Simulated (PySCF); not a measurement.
An equivalent PySCF input for At- (astatine, charge -1), [Rn], closed-shell 1S, with a scalar-relativistic core potential:

```python
from pyscf import gto, scf, dft, mp, cc
import basis_set_exchange as bse
txt = bse.get_basis("aug-cc-pVTZ-PP", elements=["At"], fmt="nwchem", header=False, augment_diffuse=1)
cut = txt.index("\nECP")
mol = gto.M(atom="At 0 0 0", charge=-1, spin=0, symmetry="D2h",
            basis=gto.basis.parse(txt[:cut]),
            ecp={"At": gto.basis.parse_ecp(txt[cut:])})
mf = dft.UKS(mol, xc="PBE0")
mf.irrep_nelec = {'Ag': (4, 4), 'B1g': (1, 1), 'B2g': (1, 1), 'B3g': (1, 1), 'B1u': (2, 2), 'B2u': (2, 2), 'B3u': (2, 2)}
mf.kernel()
```

It reaches the same state as the run whose output follows, with an energy that differs only through the grid. The run itself started from symmetry-adapted Hartree-Fock orbitals and held the occupation by maximum overlap, on a logarithmic radial grid, so the iterations belong to that start.

```
SCF conv_tol = 1e-09
number electrons alpha = 13  beta = 13
XC functionals = PBE0
    C. Adamo and V. Barone.,  J. Chem. Phys. 110, 6158 (1999)
    M. Ernzerhof and G. E. Scuseria.,  J. Chem. Phys. 110, 5029 (1999)
cycle= 1 E= -262.590457884871  delta_E= -0.00449  |g|= 0.0188  |ddm|= 0.348
cycle= 2 E= -262.590497155524  delta_E= -3.93e-05  |g|= 0.0208  |ddm|= 0.079
cycle= 3 E= -262.590699391001  delta_E= -0.000202  |g|= 0.00099  |ddm|= 0.037
cycle= 4 E= -262.590700072094  delta_E= -6.81e-07  |g|= 0.000232  |ddm|= 0.00343
cycle= 5 E= -262.590700117451  delta_E= -4.54e-08  |g|= 4.57e-06  |ddm|= 0.000627
cycle= 6 E= -262.590700117469  delta_E= -1.75e-11  |g|= 1.15e-07  |ddm|= 2.19e-05
converged SCF energy = -262.590700117469  <S^2> = -3.0198066e-14  2S+1 = 1
```

Energies and moments cover only the electrons outside the core potential. Spin-orbit coupling, which splits the p, d and f shells strongly at this Z, is absent.
